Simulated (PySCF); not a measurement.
## Removal energies of Rn⁷⁶⁺ from EOM-IP-GCCSD

Reference: closed-shell Rn⁷⁶⁺, [Ne]; one electron is removed. Calculated with PySCF 2.14, two-component X2C-1e with screened spin-orbit coupling, an uncontracted even-tempered set (16 s from 16 bohr⁻², ratio 2.6; 14 p from 21 bohr⁻², ratio 2.6; 6 d from 22 bohr⁻², ratio 2.8; 3 f from 450 bohr⁻², ratio 2.8); frozen 1s2; the 50 highest virtual spinors dropped; of the others 52 kept and the rest restored at second order. No Breit or QED terms. Binding energies in eV.

```
level  Koopmans  second order  EOM-CCSD
2s1/2   25250.3       25246.5   25246.5
2p1/2   24642.3       24639.0   24639.0
2p3/2   21798.7       21796.9   21797.0
```

For comparison, the ionisation energy of Rn⁷⁶⁺ is 21770 ± 110 eV (theoretical estimate listed by NIST; NIST Atomic Spectra Database, ionization energies).
